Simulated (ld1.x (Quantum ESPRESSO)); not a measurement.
**Building the ultrasoft potential for Ta (BP86, scalar-relativistic).**

ld1.x (Quantum ESPRESSO) 7.5 was run on this input:

```
&input
   title='Ta', zed=73., rel=1, dft='BP', iswitch=3,
   config='[Xe] 4f14 5d2 6s0 6p0',
   nld=3, rlderiv=3.30, eminld=-4.0, emaxld=5.0, deld=0.02
 /
 &inputp
   pseudotype=3, tm=.true., lloc=-2, rcloc=2.10,
   nlcc=.true., new_core_ps=.true., rcore=2.75,
   file_pseudopw='Ta.UPF', file_wfcaegen='ae.wfc', file_wfcncgen='nc.wfc', file_beta='beta', file_chi='chi', file_wfcusgen='us.wfc'
 /
6
6S  1  0   0.00   0.00  2.10  2.70  0.0
6S  1  0   0.00   1.00  2.10  2.70  0.0
6P  2  1   0.00   0.00  2.40  2.70  0.0
6P  2  1   0.00   3.10  2.40  2.70  0.0
5D  3  2   2.00   0.00  2.65  3.05  0.0
5D  3  2   0.00  -0.05  2.65  3.05  0.0
 &test
   configts(1)='5d2 6s0 6p0'
 /
```

Command:

```bash
ld1.x < Ta.in > Ta.out
```

Output (shortened: banner, matrices, multipoles, cross overlaps and the repeated all-electron block are left out):

```
Program LD1 v.7.5
     --------------------------- All-electron run ----------------------------

     Ta
     scalar relativistic calculation

     atomic number is 73.00
     dft =BP   lsd =0 sic =0 latt =0  beta=0.20 tr2=1.0E-14
     Exchange-correlation= BP
                           (   1   1   1   1   0   0   0)
     mesh =1273 r(mesh) = 100.43799 a.u. xmin = -7.00 dx = 0.01250
     1 Ry =  13.60569312 eV, c = 137.03599908

     n l     nl                  e(Ry)          e(Ha)          e(eV)
     1 0     1S 1( 2.00)     -4954.4865     -2477.2433    -67409.2232
     2 0     2S 1( 2.00)      -852.9323      -426.4662    -11604.7352
     2 1     2P 1( 6.00)      -747.6655      -373.8328    -10172.5076
     3 0     3S 1( 2.00)      -196.9981       -98.4990     -2680.2953
     3 1     3P 1( 6.00)      -165.6920       -82.8460     -2254.3544
     4 0     4S 1( 2.00)       -41.8162       -20.9081      -568.9390
     4 1     4P 1( 6.00)       -31.5486       -15.7743      -429.2401
     3 2     3D 1(10.00)      -129.1735       -64.5868     -1757.4950
     5 0     5S 1( 2.00)        -7.4345        -3.7172      -101.1511
     5 1     5P 1( 6.00)        -4.9430        -2.4715       -67.2528
     4 2     4D 1(10.00)       -18.4097        -9.2049      -250.4768
     4 3     4F 1(14.00)        -3.8931        -1.9466       -52.9684
     5 2     5D 1( 2.00)        -2.1479        -1.0740       -29.2242
     6 0     6S 1( 0.00)        -1.9923        -0.9961       -27.1062
     6 1     6P 1( 0.00)        -1.4588        -0.7294       -19.8484

     final scf error:  2.2E-16 reached in  29 iterations

     Etot =  -31209.553065 Ry,  -15604.776533 Ha, -424627.601513 eV

     Ekin =   34296.984784 Ry,   17148.492392 Ha,  466634.250020 eV
     Encl =  -76936.257867 Ry,  -38468.128934 Ha,-1046771.114574 eV
     Eh   =   12062.299969 Ry,    6031.149984 Ha,  164115.951734 eV
     Exc  =    -632.579951 Ry,    -316.289976 Ha,   -8606.688693 eV

     normalization and overlap integrals

     s(1S/1S) =  1.000000  <r> =   0.0187  <r2> =    0.0005  r(max) =   0.0116
     s(2S/2S) =  1.000000  <r> =   0.0789  <r2> =    0.0074  r(max) =   0.0670
     s(2P/2P) =  1.000000  <r> =   0.0706  <r2> =    0.0061  r(max) =   0.0549
     s(3S/3S) =  1.000000  <r> =   0.2048  <r2> =    0.0479  r(max) =   0.1891
     s(3P/3P) =  1.000000  <r> =   0.2048  <r2> =    0.0486  r(max) =   0.1868
     s(4S/4S) =  1.000000  <r> =   0.4587  <r2> =    0.2376  r(max) =   0.4262
     s(4P/4P) =  1.000000  <r> =   0.4877  <r2> =    0.2706  r(max) =   0.4480
     s(3D/3D) =  1.000000  <r> =   0.1856  <r2> =    0.0404  r(max) =   0.1529
     s(5S/5S) =  1.000000  <r> =   1.0960  <r2> =    1.3494  r(max) =   0.9847
     s(5P/5P) =  1.000000  <r> =   1.2781  <r2> =    1.8478  r(max) =   1.1158
     s(4D/4D) =  1.000000  <r> =   0.5231  <r2> =    0.3173  r(max) =   0.4593
     s(4F/4F) =  1.000000  <r> =   0.6372  <r2> =    0.5151  r(max) =   0.4424
     s(5D/5D) =  1.000000  <r> =   1.8340  <r2> =    3.8877  r(max) =   1.5061
     s(6S/6S) =  1.000000  <r> =   2.6653  <r2> =    7.9227  r(max) =   2.4219
     s(6P/6P) =  1.000000  <r> =   3.2300  <r2> =   11.6716  r(max) =   2.9213

     ------------------------ End of All-electron run ------------------------

     --------------------- Generating US pseudopotential ---------------------

      Generating local potential from pseudized AE potential:
      Matching radius rcloc =   2.1000
      Enforcing V''(0)=0 (lloc=-2)

      Local pseudo, rcloc= 2.085 Estimated cut-off energy=     7.10 Ry

      Computing core charge for nlcc:

       r > 2.78 : true rho core
      Core charge pseudized with two Bessel functions
      Integrated core pseudo-charge :   2.52

      Wfc   6S  rcut= 2.085  Using Troullier-Martins method
      Wfc-us  6S rcutus= 2.677  Estimated cut-off energy=     6.52 Ry

      Wfc   6S  rcut= 2.085  Using Troullier-Martins method
      Wfc-us  6S rcutus= 2.677  Estimated cut-off energy=    12.57 Ry

      Wfc   6P  rcut= 2.422  Using Troullier-Martins method
      Wfc-us  6P rcutus= 2.677  Estimated cut-off energy=    10.09 Ry

      Wfc   6P  rcut= 2.422  Using Troullier-Martins method
      Wfc-us  6P rcutus= 2.677  Estimated cut-off energy=    19.44 Ry

      Wfc   5D  rcut= 2.677  Using Troullier-Martins method
      Wfc-us  5D rcutus= 3.033  Estimated cut-off energy=    13.22 Ry

      Wfc   5D  rcut= 2.677  Using Troullier-Martins method
      Wfc-us  5D rcutus= 3.033  Estimated cut-off energy=    11.71 Ry

     ------------------- End of pseudopotential generation -------------------

     Computing logarithmic derivative in   3.28975
     Computing logarithmic derivative in   3.28975
     Computing the partial wave expansion
     R is outside the sphere for l=    0 j= 0.00
     R is outside the sphere for l=    0 j= 0.00
     R is outside the sphere for l=    1 j= 0.00
     R is outside the sphere for l=    1 j= 0.00
     R is outside the sphere for l=    2 j= 0.00
     R is outside the sphere for l=    2 j= 0.00

     ---------------------- Testing the pseudopotential ----------------------

     Ta
     scalar relativistic calculation

     atomic number is 73.00   valence charge is  5.00
     dft =BP   lsd =0 sic =0 latt =0  beta=0.20 tr2=1.0E-14
     mesh =1273 r(mesh) = 100.43799 xmin = -7.00 dx = 0.01250

     n l     nl             e AE (Ry)        e PS (Ry)    De AE-PS (Ry)
     3 2     5D   1( 2.00)       -2.14794       -2.14794        0.00000
     1 0     6S   1( 0.00)       -1.99227       -1.99227        0.00000
     2 1     6P   1( 0.00)       -1.45883       -1.45883        0.00000

     eps = 3.4E-17  iter =  3

     Etot =  -31209.553065 Ry,  -15604.776533 Ha, -424627.601513 eV
     Etotps =    -7.906424 Ry,      -3.953212 Ha,    -107.572372 eV

     Ekin =       2.745006 Ry,       1.372503 Ha,      37.347704 eV
     Encl =     -11.570866 Ry,      -5.785433 Ha,    -157.429645 eV
     Ehrt =       1.956938 Ry,       0.978469 Ha,      26.625496 eV
     Ecxc =      -3.422971 Ry,      -1.711486 Ha,     -46.571896 eV
     (Ecc =      -1.792715 Ry,      -0.896358 Ha,     -24.391134 eV)
     Epseu=       2.385470 Ry,       1.192735 Ha,      32.455969 eV

     ---------------------- End of pseudopotential test ----------------------
```

Generation and configuration tests took about 1.5 s on one core of a shared server CPU.

Transferability test of the new file with ld1.x, input:

```
&input
   title='Ta', zed=73., rel=1, dft='BP', iswitch=2,
   config='[Xe] 4f14 5d2 6s0 6p0'
 /
 &test
   file_pseudo='Ta.UPF', nconf=8,
   configts(1)='5d2 6s0 6p0',
   configts(2)='5d3 6s2 6p0',
   configts(3)='5d3 6s1 6p0',
   configts(4)='5d3 6s0 6p0',
   configts(5)='5d3 6s1 6p1',
   configts(6)='5d2 6s2 6p1',
   configts(7)='5d4 6s1 6p0',
   configts(8)='5d4 6s0 6p0'
 /
```

```bash
ld1.x < Ta.test.in > Ta.test.out
```

Pseudopotential blocks of its output, shortened (energy terms left out):

```
     ---------------------- Testing the pseudopotential ----------------------

     n l     nl             e AE (Ry)        e PS (Ry)    De AE-PS (Ry)
     3 2     5D   1( 2.00)       -2.14794       -2.14794        0.00000
     1 0     6S   1( 0.00)       -1.99227       -1.99227        0.00000
     2 1     6P   1( 0.00)       -1.45883       -1.45883        0.00000

     eps = 3.4E-17  iter =  3

     Etot =  -31209.553065 Ry,  -15604.776533 Ha, -424627.601513 eV
     Etotps =    -7.906424 Ry,      -3.953212 Ha,    -107.572372 eV

     ---------------------- End of pseudopotential test ----------------------
```

The test run then stopped with an error in chargeps: “negative rho”.
